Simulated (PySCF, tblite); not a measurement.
Isomers of C7H8NP, one GFN2-xTB conformer each. Single-point energies are computed at PBE0/pcSseg-1 (PySCF, gas phase, no added dispersion term), electronic only.

```tsv
SMILES	GFN2-xTB relative energy (kJ/mol)
C=Cc1ncpcc1C	19.8
c1cnc(C2CC2)pc1	5.6
c1cc(P2CC2)ccn1	0.0
C#Cc1cn(CC)cp1	55.6
c1cpc(C2CC2)cn1	8.9
N=P12C=CC(C=C1)C=C2	79.4
C=Cc1nccpc1C	26.0
C=CPc1cccnc1	34.7
C#CCn1cpc(C)c1	76.8
```

Conformers: `[CH2:1]=[CH:2][c:3]1[n:4][cH:5][p:6][cH:7][c:8]1[CH3:9]` with C1–C2–C3–N4 0°; `[cH:1]1[cH:2][n:3][c:4]([CH:5]2[CH2:6][CH2:7]2)[p:8][cH:9]1` with N3–C4–C5–C6 -144°; `[cH:1]1[cH:2][c:3]([P:4]2[CH2:5][CH2:6]2)[cH:7][cH:8][n:9]1` with C2–C3–P4–C5 116°; `[CH:1]#[C:2][c:3]1[cH:4][n:5]([CH2:6][CH3:7])[cH:8][p:9]1` with C4–N5–C6–C7 -88°; `[cH:1]1[cH:2][p:3][c:4]([CH:5]2[CH2:6][CH2:7]2)[cH:8][n:9]1` with P3–C4–C5–C6 34°; `[CH2:1]=[CH:2][c:3]1[n:4][cH:5][cH:6][p:7][c:8]1[CH3:9]` with C1–C2–C3–N4 0°; `[CH2:1]=[CH:2][PH:3][c:4]1[cH:5][cH:6][cH:7][n:8][cH:9]1` with C1–C2–P3–C4 118°, C2–P3–C4–C5 77°; `[CH:1]#[C:2][CH2:3][n:4]1[cH:5][p:6][c:7]([CH3:8])[cH:9]1` with C2–C3–N4–C5 -87°.

Q: What does PBE0/pcSseg-1 give for the same structures?

A: 
| SMILES | PBE0/pcSseg-1 E (Eh) | PBE0/pcSseg-1 (kJ/mol) | GFN2-xTB (kJ/mol) | point group |
| --- | --- | --- | --- | --- |
| c1cc(P2CC2)ccn1 | -667.06015 | 0.0 | 0.0 | Cs |
| C=Cc1nccpc1C | -667.05373 | 16.8 | 26.0 | Cs |
| C=Cc1ncpcc1C | -667.05267 | 19.6 | 19.8 | Cs |
| C=CPc1cccnc1 | -667.04676 | 35.1 | 34.7 | C1 |
| c1cnc(C2CC2)pc1 | -667.04461 | 40.8 | 5.6 | – |
| c1cpc(C2CC2)cn1 | -667.04415 | 42.0 | 8.9 | Cs |
| C#Cc1cn(CC)cp1 | -667.01887 | 108.4 | 55.6 | C1 |
| C#CCn1cpc(C)c1 | -667.00548 | 143.5 | 76.8 | C1 |
| N=P12C=CC(C=C1)C=C2 | -666.99112 | 181.2 | 79.4 | Cs |

Both levels put the same isomer lowest; measured from each level's own lowest isomer, the values differ by up to 101.8 kJ/mol (N=P12C=CC(C=C1)C=C2: 79.4 against 181.2). As drawn, the lowest has an aromatic ring and a three-membered ring, which the highest lacks; the highest has an N–H bond and a C=C bond outside aromatic rings, which the lowest lacks. Neighbours about 10 kJ/mol apart or less (C=Cc1nccpc1C and C=Cc1ncpcc1C; C=CPc1cccnc1 and c1cnc(C2CC2)pc1; c1cnc(C2CC2)pc1 and c1cpc(C2CC2)cn1) can change places with a better method, another conformer or zero-point energy.

Q: Which frontier levels, dipoles and rotational constants go with these structures?

A: 
| SMILES | HOMO (eV, PBE0/pcSseg-1) | LUMO (eV) | dipole (D) | A, B, C (MHz) |
| --- | --- | --- | --- | --- |
| c1cc(P2CC2)ccn1 | -7.20 | -1.06 | 2.16 | 3506, 931.0, 837.2 |
| C=Cc1nccpc1C | -7.03 | -2.06 | 0.77 | 2300, 1275, 824.3 |
| C=Cc1ncpcc1C | -6.72 | -2.13 | 2.23 | 2353, 1183, 791.3 |
| C=CPc1cccnc1 | -6.85 | -0.97 | 1.79 | 3080, 827.9, 796.8 |
| c1cnc(C2CC2)pc1 | -6.94 | -1.79 | 0.77 | 3153, 1094, 866.8 |
| c1cpc(C2CC2)cn1 | -7.20 | -2.01 | 1.53 | 3187, 1071, 855.3 |
| C#Cc1cn(CC)cp1 | -6.44 | -0.50 | 4.61 | 2756, 902.7, 723.4 |
| C#CCn1cpc(C)c1 | -6.30 | -0.27 | 3.22 | 2824, 861.0, 759.1 |
| N=P12C=CC(C=C1)C=C2 | -6.37 | -1.05 | 4.04 | 2595, 1472, 1468 |

Q: What happens when harmonic zero-point energies from GFN2-xTB frequencies are added?

A: 
| SMILES | ZPE (kJ/mol) | electronic (kJ/mol) | with ZPE (kJ/mol) |
| --- | --- | --- | --- |
| c1cc(P2CC2)ccn1 | 340.9 | 0.0 | 0.0 |
| C=Cc1nccpc1C | 338.9 | 16.8 | 14.8 |
| C=Cc1ncpcc1C | 339.2 | 19.6 | 17.9 |
| C=CPc1cccnc1 | 332.2 | 35.1 | 26.4 |
| c1cnc(C2CC2)pc1 | 343.9 | 40.8 | 43.8 |
| c1cpc(C2CC2)cn1 | 344.1 | 42.0 | 45.2 |
| C#Cc1cn(CC)cp1 | 339.6 | 108.4 | 107.1 |
| C#CCn1cpc(C)c1 | 337.4 | 143.5 | 140.0 |
| N=P12C=CC(C=C1)C=C2 | 336.5 | 181.2 | 176.8 |

The zero-point energies span 11.9 kJ/mol. The order is unchanged.

Q: As an exercise, what shares would exp(−E/RT) give at 1000 K from these electronic energies alone (no entropy, no degeneracies)?

A: RT = 8.314 kJ/mol: c1cc(P2CC2)ccn1 79.7 %, C=Cc1nccpc1C 10.5 %, C=Cc1ncpcc1C 7.5 %, C=CPc1cccnc1 1.2 %, c1cnc(C2CC2)pc1 0.6 %, c1cpc(C2CC2)cn1 0.5 %, C#Cc1cn(CC)cp1 under 0.1 %, C#CCn1cpc(C)c1 under 0.1 %, N=P12C=CC(C=C1)C=C2 under 0.1 %.

Wall-clock times with 17 atoms in the input, where recorded: PBE0/pcSseg-1 NMR shielding in PySCF (9 runs), 31 s to 2.2 min each. They ran on one thread of Arm Neoverse V1 or Arm Neoverse V2 (where recorded). Each time covers all that its run computed. Some hosts were shared with other jobs, which can slow a run.
